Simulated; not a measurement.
Species: HS2, charge 0, doublet. HS2 (SMILES [S]S, doublet).
B3LYP-D3(BJ)/def2-TZVP minimum from the program:
```xyz
3

S     -0.9203     0.0126     0.4581
S      0.8239     0.0408    -0.4735
H      1.5432    -0.8556     0.2469
```
Charge 0, spin multiplicity 2.

Atomisation energy term by term, kcal/mol (programs: the program). UHF or UKS for unpaired electrons; spin-orbit terms are left out. Correlated methods leave the cores frozen. Rows without X2C or -DK are non-relativistic. CBS(X,Y): correlation extrapolated as X^-3, Hartree-Fock from the larger set (Q,5: extrapolated as (X+1)exp(-9√X)). A bracket is a step between two methods taken in the basis named. 'core' is core correlation in cc-pwCVTZ (1s frozen past Ne), 'X2C' scalar relativity in cc-pVTZ-DK, both at CCSD(T). For partners of very few electrons the exact lower level stands in for a higher one.

```tsv
term	basis	kcal/mol
Hartree-Fock	CBS(cc-pV(Q+d)Z,cc-pV(5+d)Z)	97.73
CCSD correlation	CBS(cc-pV(Q+d)Z,cc-pV(5+d)Z)	60.28
(T)	CBS(cc-pV(Q+d)Z,cc-pV(5+d)Z)	6.39
CCSDT(Q) - CCSD(T)	cc-pV(T+d)Z	0.44
CCSDTQ - CCSDT(Q)	cc-pV(D+d)Z	-0.04
core correlation	cc-pwCVTZ	0.64
scalar relativity	X2C, cc-pVTZ-DK	-0.45
minus zero-point energy	B3LYP-D3(BJ)/def2-TZVP, harmonic	-5.78
sum: D0		159.2
```

The step beyond CCSD(T) by other levels: CCSDTQ in cc-pV(D+d)Z 0.55; CCSDT(Q) in cc-pV(D+d)Z 0.59 kcal/mol.
